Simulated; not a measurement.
```yaml
crystal:
  periodic: [false, false, false]
  atoms:
    - {symbol: Mg, position_ang: [-0.311779, -0.360613, 0.662986]}
    - {symbol: C, position_ang: [-0.117346, -0.377767, 2.881169]}
    - {symbol: H, position_ang: [-0.891660, 0.404784, 3.353157]}
    - {symbol: H, position_ang: [0.736000, -0.465099, 3.264333]}
    - {symbol: H, position_ang: [-0.869185, -1.267219, 3.198522]}
    - {symbol: C, position_ang: [-0.308753, -0.512536, -1.313280]}
    - {symbol: C, position_ang: [0.435673, 0.828753, -1.898837]}
    - {symbol: H, position_ang: [-1.219124, -0.390457, -1.638350]}
    - {symbol: H, position_ang: [0.006717, -1.154973, -1.468370]}
    - {symbol: H, position_ang: [0.500230, 0.951189, -3.233047]}
    - {symbol: H, position_ang: [0.344509, 1.835827, -1.717468]}
    - {symbol: H, position_ang: [1.666550, 0.759726, -1.478234]}
basis:
  gaussian: {orbitals: 6-31G}
hamiltonian: {xc: {name: PBEsol}}
scf: {omitted_lower_state_checks: [starts]}
output: {forces: true}
```

```sh
$ dft run in.yaml --threads 4 --pin off --events-out ev --progress --plain --max-ram 3916MiB
```

Output, abridged:

```
Functional definition: PBEsol
769 factors; integrals over basis functions are off by at most 2.2e-4 eV
mean field evaluation 1: about -8621.5242 eV, gradient 8.5e1 eV
mean field evaluation 2: about -8567.0217 eV, gradient 1.3e2 eV
mean field evaluation 4: about -8640.9052 eV, gradient 6.0e0 eV
mean field evaluation 8: about -8641.0030 eV, gradient 3.0e-1 eV
mean field evaluation 16: about -8641.0034 eV, gradient 7.0e-6 eV
mean field -8641.00340164 eV, -317.5510179276 hartree, gradient 7.0e-6 eV, S^2 0.000000; 0 other end points of the search recorded, 0 dependent functions left out
reference -8641.00345442 eV, -317.5510198674 hartree; 19, 19 occupied and 37, 37 virtual orbitals, 769 factors
Total energy: -8641.00345442 eV, -317.5510198674 hartree
Atom 0 at    -0.311779    -0.360613     0.662986 Å, force     0.269089     0.274216     2.680270 eV/Å
Atom 1 at    -0.117346    -0.377767     2.881169 Å, force   -12.046561     0.278419    -3.338963 eV/Å
Atom 2 at    -0.891660     0.404784     3.353157 Å, force     2.171487    -0.489353    -0.812050 eV/Å
Atom 3 at     0.736000    -0.465099     3.264333 Å, force     7.769741    -0.554847     3.848269 eV/Å
Atom 4 at    -0.869185    -1.267219     3.198522 Å, force     1.904087     0.744706    -0.713163 eV/Å
Atom 5 at    -0.308753    -0.512536    -1.313280 Å, force   -12.078463    37.327032     8.896308 eV/Å
Atom 6 at     0.435673     0.828753    -1.898837 Å, force     4.663115    -4.574421    -2.512774 eV/Å
Atom 7 at    -1.219124    -0.390457    -1.638350 Å, force    -5.788710     0.102630    -2.043865 eV/Å
Atom 8 at     0.006717    -1.154973    -1.468370 Å, force    17.749583   -34.828856    -9.416152 eV/Å
Atom 9 at     0.500230     0.951189    -3.233047 Å, force    -0.012725    -0.990429     3.425661 eV/Å
Atom 10 at     0.344509     1.835827    -1.717468 Å, force    -1.855165     2.867114     1.581595 eV/Å
Atom 11 at     1.666550     0.759726    -1.478234 Å, force    -2.745477    -0.156210    -1.595137 eV/Å
Dipole moment:    -0.165054     0.001409    -0.009849 e Å
Checks for a lower state left out: starts
```

Run time 1.9 s (4 threads of Intel Xeon on a shared host).
